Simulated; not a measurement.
Charge is removed step by step from the 6p3/2 level of Db, starting from [Hg] 5f14 6p(1/2: 2, 3/2: 4) 6d3 7s2. All-electron calculation, Dirac Kohn-Sham, BLYP, spin-unpolarised, spherical densities, finite nucleus; open shells fill j = l - 1/2 first; Fermi nuclear charge, rms radius 5.96 fm (estimated from 0.836 A^(1/3) + 0.57 fm). Program: a radial shooting solver on a logarithmic mesh with Libxc functionals.

removed (e)  E - E(0) (eV)  eigenvalue (eV)  E minus straight line (eV)
0                    0.000          -31.189                       0.000
0.25                 8.098          -33.620                      -0.974
0.5                 16.823          -36.203                      -1.321
0.75                26.209          -38.911                      -1.006
1                   36.287          -41.724                       0.000

Removing the whole electron costs 36.287 eV by Delta-SCF, against 31.189 eV from minus the eigenvalue at the starting occupation. Slater's transition state (half an electron removed) gives 36.203 eV. Integrating minus the eigenvalue over the occupation (Janak's theorem) gives 36.287 eV. The mean slope of the eigenvalue, de/dn, is 10.5 eV per electron.

Cost: 5 timed runs behind this needed 0.29 to 0.33 s of wall time each (median 0.3 s), on one thread (processor not recorded).
